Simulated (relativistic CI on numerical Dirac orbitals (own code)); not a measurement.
Energy levels of Ra LXIII

Method of calculation: Dirac-Coulomb-Breit CI, KLI orbitals optimised for each configuration, model QED (radiative potential, 1s self-energy scaled to tabulated hydrogen-like ionisation energies), unscaled Slater integrals (own radial code, finite nucleus).

CI space (outside the closed core [Ne]): 3s2.3p6.3d8, 3s2.3p5.3d9, 3s2.3p4.3d10, 3s.3p6.3d9, 3p6.3d10, 3s.3p5.3d10, 3s2.3p6.3d7.4s, 3s2.3p6.3d7.4p, 3s2.3p4.3d9.4s, 3s2.3p6.3d7.4d, 3s2.3p4.3d9.4p, 3s2.3p5.3d8.4s, 3s2.3p6.3d7.4f, 3s2.3p4.3d9.4d, 3s2.3p5.3d8.4p, 3s.3p5.3d9.4s. Levels of other configurations are missing.

The lowest level is 3s2.3p6.3d8 3F_4, with 84 % of that term; Hund's rules for 3s2.3p6.3d8 give 3F with J = 4, in agreement.

```csv
No.,Configuration,Term,J,E (Ry),%,Next component (%),Lifetime (s),jj configuration (%)
1,3s2.3p6.3d8,3F,4,0.000,84,16 1G,,3d5/2^4 (100)
2,3s2.3p6.3d8,1D,2,0.846,49,43 3P,1.12e+01,3d5/2^4 (100)
3,3s2.3p6.3d8,1S,0,2.758,54,46 3P,4.42e-02,3d5/2^4 (99)
4,3s2.3p6.3d8,3F,3,11.191,100,,2.33e-08,3d3/2^3 3d5/2^5 (100)
5,3s2.3p6.3d8,3P,2,12.086,51,29 3F,4.11e-08,3d3/2^3 3d5/2^5 (100)
6,3s2.3p6.3d8,1G,4,12.516,84,16 3F,8.79e-08,3d3/2^3 3d5/2^5 (100)
7,3s2.3p6.3d8,3P,1,12.604,100,,3.26e-08,3d3/2^3 3d5/2^5 (100)
8,3s2.3p6.3d8,3F,2,23.040,63,31 1D,1.55e-08,3d3/2^2 3d5/2^6 (100)
9,3s2.3p6.3d8,3P,0,25.309,54,46 1S,1.29e-08,3d3/2^2 3d5/2^6 (100)
10,3s2.3p5.3d9,3F°,4,44.981,100,,9.70e-13,3p3/2^3 3d5/2^5 (100)
11,3s2.3p5.3d9,1D°,2,45.904,51,39 3P°,4.52e-13,3p3/2^3 3d5/2^5 (100)
12,3s2.3p5.3d9,3D°,3,47.389,76,20 1F°,2.28e-13,3p3/2^3 3d5/2^5 (99)
13,3s2.3p5.3d9,1P°,1,48.413,56,35 3P°,3.13e-13,3p3/2^3 3d5/2^5 (100)
14,3s2.3p5.3d9,3D°,2,57.569,54,18 3F°,3.32e-13,3p3/2^3 3d3/2^3 3d5/2^6 (100)
15,3s2.3p5.3d9,3P°,0,58.309,100,,3.63e-13,3p3/2^3 3d3/2^3 3d5/2^6 (100)
16,3s2.3p5.3d9,3P°,1,58.421,49,43 3D°,3.16e-13,3p3/2^3 3d3/2^3 3d5/2^6 (100)
17,3s2.3p5.3d9,3F°,3,58.436,55,43 1F°,3.38e-13,3p3/2^3 3d3/2^3 3d5/2^6 (99)
18,3s2.3p4.3d10,3P,2,93.023,67,32 1D,1.63e-13,3p3/2^2 (100)
19,3s2.3p4.3d10,1S,0,95.008,65,35 3P,1.52e-13,3p3/2^2 (100)
20,3s2.3p5.3d9,3P°,2,101.449,48,36 3D°,4.66e-14,3p1/2 3p3/2^4 3d5/2^5 (100)
21,3s2.3p5.3d9,3F°,3,102.054,40,38 1F°,4.31e-14,3p1/2 3p3/2^4 3d5/2^5 (100)
22,3s2.3p5.3d9,3F°,2,111.229,74,20 1D°,9.65e-14,3p1/2 3p3/2^4 3d3/2^3 3d5/2^6 (100)
23,3s2.3p5.3d9,3D°,1,114.262,48,35 1P°,3.90e-14,3p1/2 3p3/2^4 3d3/2^3 3d5/2^6 (100)
24,3s.3p6.3d9,3D,3,124.228,100,,4.74e-14,3s 3d5/2^5 (100)
25,3s.3p6.3d9,1D,2,125.281,52,47 3D,4.78e-14,3s 3d5/2^5 (98)
26,3s.3p6.3d9,3D,1,135.718,100,,4.90e-14,3s 3d3/2^3 3d5/2^6 (100)
27,3s.3p6.3d9,3D,2,136.246,52,45 1D,5.53e-14,3s 3d3/2^3 3d5/2^6 (97)
28,3s2.3p4.3d10,3P,1,147.594,100,,3.78e-14,3p1/2 3p3/2^3 (100)
29,3s2.3p4.3d10,1D,2,148.954,66,31 3P,3.28e-14,3p1/2 3p3/2^3 (96)
30,3s.3p5.3d10,3P°,2,169.354,100,,7.61e-14,3s 3p3/2^3 (100)
31,3s.3p5.3d10,1P°,1,172.685,62,38 3P°,3.70e-14,3s 3p3/2^3 (100)
32,3s2.3p6.3d7.4s,5F,5,187.093,55,39 3G,7.11e-11,3d5/2^3 4s (99)
33,3s2.3p6.3d7.4s,3F,4,187.428,43,21 1G,1.46e-11,3d5/2^3 4s (100)
34,3s2.3p6.3d7.4s,3P,2,188.436,51,18 3D,2.57e-11,3d5/2^3 4s (99)
35,3s2.3p6.3d7.4s,1P,1,188.566,32,31 3P,1.68e-11,3d5/2^3 4s (99)
36,3s2.3p6.3d7.4s,3D,3,189.113,52,22 5P,1.92e-11,3d5/2^3 4s (99)
37,3s2.3p6.3d7.4s,1D,2,189.314,31,22 3D,1.18e-11,3d5/2^3 4s (99)
38,3s2.3p6.3d7.4p,3F°,4,196.603,34,28 5D°,1.07e-11,3d5/2^3 4p1/2 (99)
39,3s2.3p6.3d7.4p,3G°,5,196.767,37,16 3H°,1.39e-11,3d5/2^3 4p1/2 (100)
40,3s2.3p6.3d7.4p,3P°,1,197.890,30,21 3D°,1.04e-11,3d5/2^3 4p1/2 (99)
41,3s2.3p6.3d7.4p,3D°,2,197.956,29,23 3F°,1.56e-11,3d5/2^3 4p1/2 (99)
42,3s2.3p6.3d7.4s,5F,4,198.403,73,11 3F,5.14e-11,3d3/2^3 3d5/2^4 4s (99)
43,3s2.3p6.3d7.4p,3P°,2,198.585,28,27 3D°,6.52e-12,3d5/2^3 4p1/2 (99)
44,3s2.3p6.3d7.4s,3F,3,198.619,46,34 5F,1.93e-11,3d3/2^3 3d5/2^4 4s (100)
45,3s2.3p6.3d7.4p,3F°,3,198.682,27,23 3D°,9.58e-12,3d5/2^3 4p1/2 (99)
```

Energies count from the lowest computed level; ° marks odd parity; lifetimes are radiative, by E1, M1, E2, M2 decay to levels of this space only. Filled j subshells are mostly left out of the jj labels.

The mean weight of the leading LS term, summed over parents, in these 45 levels is 61 %, and that of the leading jj configuration (from the same eigenvectors) 99 %, so jj coupling describes them better and the LS labels are nominal.

At this charge energies of transitions that change n are usually good to better than 1 %, and those within a shell (Δn = 0) to a few per cent.

LS names give the leading component of a level, which can be under half, so a name can repeat, a term be missing and a line seem to break the LS rules.

Timing: the calculation behind this took 0.99 s of wall time on one thread (processor not recorded).
